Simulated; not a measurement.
All-electron atom: the curium ion Cm4+ in [Xe] 4f14 5d10 5f6 6s1.75 6p6 7s0.25 (fractional occupations, a model configuration).

Method: scalar-relativistic Kohn-Sham, PBE, spin-polarised, spherical densities, point nucleus; open shells are filled with parallel spins first (spin-orbit coupling, left out, can overturn this in heavy ions); computed with a radial shooting solver on a logarithmic mesh with Libxc functionals.

Energy parts (eV):
| part | energy |
|---|---|
| total | -849607.02 |
| kinetic | 1020773.27 |
| electron-nucleus | -2166392.47 |
| Hartree | 309858.27 |
| exchange-correlation | -13846.09 |

Orbitals (lengths in bohr, moments of r in powers of bohr; r(max) is where P^2 peaks; r(90%) holds 90 % of the orbital's charge):
orbital  occ.  eigenvalue (eV)      <r>   <1/r>  r(90%)    r(max)
1s up       1        -129028.4  0.01277   133.4  0.0238  0.007486
1s down     1        -129028.3  0.01277   133.4  0.0238  0.007486
2s up       1        -24562.69  0.05363   31.43  0.0840   0.04511
2s down     1        -24562.65  0.05363   31.43  0.0840   0.04511
2p up       3        -20067.09  0.05065   25.51  0.0830   0.03909
2p down     3        -20067.06  0.05065   25.51  0.0830   0.03909
3s up       1        -6321.338   0.1385   11.53   0.204    0.1281
3s down     1        -6320.548   0.1385   11.53   0.204    0.1281
3p up       3        -5087.273   0.1439   9.879   0.215    0.1321
3p down     3        -5086.439   0.1439   9.879   0.215    0.1321
3d up       5        -4093.022   0.1312   9.117   0.203    0.1082
3d down     5        -4092.367   0.1312   9.118   0.203    0.1082
4s up       1        -1685.276   0.2986   5.041   0.427    0.2846
4s down     1        -1684.758   0.2986   5.040   0.427    0.2846
4p up       3        -1283.213   0.3237   4.376   0.467    0.3065
4p down     3        -1282.781   0.3237   4.376   0.467    0.3065
4d up       5        -905.1206   0.3351   3.952   0.495    0.3091
4d down     5        -904.6389   0.3351   3.952   0.495    0.3092
4f up       7        -513.3638   0.3275   3.613   0.505    0.2662
4f down     7        -512.5979   0.3274   3.613   0.504    0.2663
5s up       1        -417.9906   0.6132   2.303   0.864    0.5851
5s down     1        -415.4935   0.6117   2.311   0.862    0.5842
5p up       3        -291.3718   0.6926   1.972   0.983    0.6528
5p down     3        -288.1165   0.6904   1.980   0.980    0.6513
5d up       5        -164.9453   0.8028   1.653    1.16    0.7316
5d down     5        -161.0153   0.8002   1.661    1.16    0.7289
5f up       6         -49.2090    1.133   1.153    1.76    0.9068
5f down     0         -45.1654    1.152   1.140    1.81    0.9038
6s up       1         -97.7918    1.313   1.011    1.85     1.219
6s down  0.75         -94.0092    1.325  0.9988    1.87     1.225
6p up       3         -65.5313    1.586  0.8168    2.26     1.446
6p down     3         -62.6996    1.611  0.8007    2.30     1.461
7s up    0.25         -33.4551    2.841  0.4498    3.97     2.669
7s down     0         -32.3155    2.863  0.4463    4.00     2.707

The highest occupied level is 7s up at -33.455 eV. The configuration is held as typed, so some empty levels lie below it. Summed over all electrons, <r^2> = 47.57 bohr^2, which gives a Langevin (diamagnetic) susceptibility term of -37.7 x 10^-6 cm^3/mol.

The run behind this took 0.39 s of wall time on one thread (processor not recorded).
